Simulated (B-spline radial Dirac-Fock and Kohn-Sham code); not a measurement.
The computed values come from a B-spline atomic structure program: relativistic Hartree-Fock (Dirac-Fock) wave functions, averaged over the configuration.

Question: This computed X-ray form factor belongs to an atom or ion in its tabulated ground configuration. Which?

```
sin θ/λ (Å⁻¹)      f₀
          0.3  36.415
         0.45  35.706
          0.5  35.415
          0.6  34.755
          1.2  29.342
          1.4  27.298
            2  21.623
          3.5  13.058
            4  11.275
```

Answer: Bh⁷⁰⁺, with 37 electrons in [Kr] 4d1. f₀ tends to the number of electrons as s goes to zero, which the first rows give only roughly, and the rate of fall reflects the nuclear charge, 107.

Question: This computed X-ray form factor belongs to an atom or ion in its tabulated ground configuration. Which?

| sin θ/λ (Å⁻¹) | f₀ |
| --- | --- |
| 0.2 | 61.303 |
| 0.25 | 60.385 |
| 0.45 | 55.183 |
| 0.8 | 43.252 |
| 1.2 | 30.963 |
| 1.6 | 22.684 |
| 1.8 | 19.913 |
| 3 | 12.418 |
| 5 | 6.466 |

Answer: Np³⁰⁺, with 63 electrons in [Kr] 4d10 4f14 5s2 5p1. f₀ tends to the number of electrons as s goes to zero, which the first rows give only roughly, and the rate of fall reflects the nuclear charge, 93.

Question: This computed X-ray form factor belongs to an atom or ion in its tabulated ground configuration. Which?

```tsv
sin θ/λ (Å⁻¹)	f₀
0.09	29.925
0.11	29.889
0.27	29.342
0.34	28.969
0.54	27.523
0.86	24.405
2.15	12.080
4.29	5.116
5.4	4.124
```

Answer: Lu⁴¹⁺, with 30 electrons in [Ar] 3d10 4s2. f₀ tends to the number of electrons as s goes to zero, which the first rows give only roughly, and the rate of fall reflects the nuclear charge, 71.
